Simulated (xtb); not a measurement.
GaI₃, triplet, at a GFN2-xTB geometry (such geometries of metal compounds can be far from the true shape) (a higher spin typed on purpose: for a closed-shell molecule this is an excited state), atoms displaced at random by about 0.06 Å a coordinate; GFN2-xTB run with xtb.

Starting point, a job that works:

Input for xtb:
```
$ xtb mol.xyz --gfn 2 --chrg 0 --uhf 2 --opt --json

# file mol.xyz
4

Ga     0.40059091    -0.29633079    -0.75632129
I     -2.10654029    -1.26715682     0.15721048
I      0.10960850     2.36187053    -0.92977318
I      1.95628928    -0.63137692     1.33747699
```

It converges to -12.73544 Eh.

Edit:
```diff
-$ xtb mol.xyz --gfn 2 --chrg 0 --uhf 2 --opt --json
+$ xtb mol.xyz --gfn 2 --chrg 0 --uhf 2 --opt --charge=0 --json
```

### Question
What does the program do after this edit?

### Answer
An option is misspelt. The program ignores the option; the run is otherwise unchanged.

Edit:
```diff
-$ xtb mol.xyz --gfn 2 --chrg 0 --uhf 2 --opt --json
+$ xtb mol.xyz --gfn 3 --chrg 0 --uhf 2 --opt --json
```

### Question
Predict the outcome of the edited job.

### Answer
--gfn 3 names no method. The program accepts it and gives the same energy as the correct input, -12.73544 Eh, so here the slip does no harm.

Edit:
```diff
-$ xtb mol.xyz --gfn 2 --chrg 0 --uhf 2 --opt --json
+$ xtb mol.xyz --gfn 2 --chrg 0 --uhf 2 --opt --iterations 3 --json
```

### Question
What happens when this is run?

### Answer
--iterations 3 is too few SCF cycles. The run doesn't converge: `-1- scf: Self consistent charge iterator did not converge`.
